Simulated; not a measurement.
Values are calculated unless marked as measured or tabulated.
Species: Te II. Configuration: [Kr] 4d10 5s2 5p1 6p2 (not the ground configuration).

Level of theory: scalar-relativistic Kohn-Sham, LDA (Slater exchange, Perdew-Wang correlation), spin-unpolarised, spherical densities, finite nucleus; Fermi nuclear charge, rms radius 4.7423 fm (a radial shooting solver on a logarithmic mesh with Libxc functionals).

Energy parts (hartree):
part                        energy
total                  -6787.33551
kinetic                 7109.23792
electron-nucleus      -16388.74428
Hartree                 2661.33856
exchange-correlation    -169.16771

Orbitals (lengths in bohr, moments of r in powers of bohr; r(90%) holds 90 % of the orbital's charge):
orbital  occ.  eigenvalue (hartree)  r(90%)
1s          2             -1161.690  0.0500
2s          2             -178.8019   0.185
2p          6             -160.6866   0.171
3s          2             -36.14638   0.474
3p          6             -30.25568   0.481
3d         10             -21.31933   0.467
4s          2              -6.74826    1.10
4p          6              -4.91754    1.20
4d         10              -2.24787    1.48
5s          2              -1.18419    2.78
5p          1              -0.78289    3.31
6p          2              -0.22500    7.75

The highest occupied level is 6p at -6.122 eV. The density falls to 0.001 e/bohr^3 at r = 5.97 bohr. The electron density at the nucleus is 2.34e+05 e/bohr^3 (large components only).

Cost: the run behind this took 0.12 s on one thread (processor not recorded).
